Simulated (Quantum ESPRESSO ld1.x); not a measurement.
Rn LVI, 31 electrons, occupied as [Ar] 3d10 4s2 4p1 (the NIST ground configuration).

All-electron calculation, scalar-relativistic Kohn-Sham, LDA (Slater exchange, Perdew-Wang correlation), spin-polarised, spherical densities, point nucleus; open shells are filled with parallel spins first. Program: ld1.x of Quantum ESPRESSO 7.5.

Energy parts (eV):
total: -575513.8
kinetic: 669138.9
electron-nucleus: -1335724.5
Hartree: 98797.1
exchange-correlation: -7725.3

Orbitals (lengths in bohr, moments of r in powers of bohr; <r^-3> diverges for s and p1/2; r(max) is where P^2 peaks):
orbital,occ.,eigenvalue (eV),<r^-3>,r(max),<r>
1s up,1,-101746,-,0.009122,0.01504
1s down,1,-101744,-,0.009122,0.01504
2s up,1,-21069.6,-,0.05337,0.06314
2s down,1,-21068.7,-,0.05337,0.06314
2p up,3,-18345.9,36000,0.04485,0.05787
2p down,3,-18344.7,36000,0.04485,0.05787
3s up,1,-7364.27,-,0.1494,0.1604
3s down,1,-7362.86,-,0.1494,0.1604
3p up,3,-6587.28,8901,0.1501,0.1622
3p down,3,-6585.70,8903,0.1501,0.1622
3d up,5,-5876.54,1053,0.1217,0.1462
3d down,5,-5875.13,1053,0.1217,0.1462
4s up,1,-3619.87,-,0.3139,0.3165
4s down,1,-3613.01,-,0.3138,0.3164
4p up,1,-3325.33,3142,0.3255,0.3271
4p down,0,-3318.41,3145,0.3253,0.3270

The highest occupied level is 4p up at -3325.3 eV. The density falls to 0.001 e/bohr^3 at r = 0.79 bohr. Spin moment in Bohr magnetons: 1.

Run time: the calculation behind this took 0.78 s on one thread (processor not recorded).
